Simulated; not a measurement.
Species: C4H5, net charge 0, doublet state. It need not be the lowest isomer of its formula. SMILES: [CH2]C1=CC1
Geometry from a B3LYP-D3(BJ)/def2-TZVP optimisation:
```
C
C 1 1.3445
C 1 1.3564 2 151.49
H 2 1.0747 1 149.93 3 0.00
H 3 1.0811 1 121.15 2 -180.00
H 3 1.0824 5 118.05 1 -180.00
C 2 1.4870 4 146.09 1 180.00
H 7 1.0898 2 119.47 4 -73.81
H 7 1.0898 8 113.46 2 -149.45
```
Charge 0, spin multiplicity 2.

Wanted: atomisation energy (electronic, to ground-state atoms), in kcal/mol. Cores are frozen in the correlated levels unless marked. UHF or UKS for open shells. No spin-orbit coupling. Non-relativistic unless marked X2C. The coupled-cluster limit lacks core correlation, which all-electron functionals hold. CBS(X,Y): correlation extrapolated as X^-3; Hartree-Fock from the larger set. [CCSD(T)-MP2]/basis is that difference in the basis named.

The UHF reference is spin-contaminated (<S^2> 0.19 over the pure value in the largest basis). 

```json
[
 {"level": "BLYP-D4/def2-TZVPD", "program": "unnamed code + dftd4", "atomisation energy (kcal/mol)": "892.0"},
 {"level": "BLYP/def2-TZVPD", "program": "unnamed code", "atomisation energy (kcal/mol)": "884.6"},
 {"level": "PBE0/6-31G*", "program": "unnamed code", "atomisation energy (kcal/mol)": "902.3"},
 {"level": "PBE0-D3(BJ)/def2-TZVP", "program": "unnamed code + dftd3", "atomisation energy (kcal/mol)": "904.9"},
 {"level": "HSE06/def2-TZVPD", "program": "unnamed code", "atomisation energy (kcal/mol)": "?"},
 {"level": "B2GP-PLYP/def2-TZVPD", "program": "unnamed code", "atomisation energy (kcal/mol)": "?"},
 {"level": "RPA@PBE/cc-pVQZ", "program": "unnamed code", "atomisation energy (kcal/mol)": "830.7"},
 {"level": "X2C-CCSD(T)/cc-pVTZ-DK", "program": "unnamed code", "atomisation energy (kcal/mol)": "?"},
 {"level": "RI-MP2/CBS(aug-cc-pVTZ,aug-cc-pVQZ)+[CCSD(T)-MP2]/aug-cc-pVTZ", "program": "unnamed code", "atomisation energy (kcal/mol)": "?"}
]
```

### Question
Complete the blanks.

### Answer

- HSE06/def2-TZVPD, atomisation energy (kcal/mol): 903.0
- B2GP-PLYP/def2-TZVPD, atomisation energy (kcal/mol): 876.2
- X2C-CCSD(T)/cc-pVTZ-DK, atomisation energy (kcal/mol): 861.9
- RI-MP2/CBS(aug-cc-pVTZ,aug-cc-pVQZ)+[CCSD(T)-MP2]/aug-cc-pVTZ, atomisation energy (kcal/mol): 884.0
